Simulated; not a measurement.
Consider the redistribution: `CB(Cl)O[SiH3]` + `C=C(N)[SiH3]` → `[SiH3]OBCl` + `C=C([SiH3])NC`.

Program: an electronic-structure code. Geometries: PBE0-D4/def2-TZVP. ΔE: electronic, gas phase. CBS: MP2 limit from def2 TZ/QZ plus the TZ coupled-cluster correction, frozen cores. This one scheme is used for every species. Functionals use def2-TZVPP. Each species was taken in one conformer, which may not be the lowest.

```json
{"level": "ωB97M-V", "ΔE (kJ/mol)": "85.5"}
{"level": "PBE0", "ΔE (kJ/mol)": "85.5"}
{"level": "HF/def2-QZVPP", "ΔE (kJ/mol)": "82.6"}
{"level": "HF/CBS(def2)", "ΔE (kJ/mol)": "82.6"}
```

Problem. What does CCSD(T)/CBS give? (An estimate is asked.)

Solution. Computed: +84.3 kJ/mol. The listed levels differ from it by 1.2, 1.2, -1.7, -1.7 kJ/mol.

Largest T1 diagnostic among the species: 0.012.

CCSD(T)/CBS has its own doubt, a few kJ/mol and more with outer-core shells, so smaller differences from it don't rank the levels.

Wall times of runs on species here: CCSD(T)/def2-TZVPP single point (4 runs), 11 s to 4.8 min each. They ran on 2 to 4 threads of AMD EPYC 7B13 or Arm Neoverse V1 (where recorded), plus one NVIDIA H100 GPU for one of the runs. Some shared hosts and GPUs; development build.
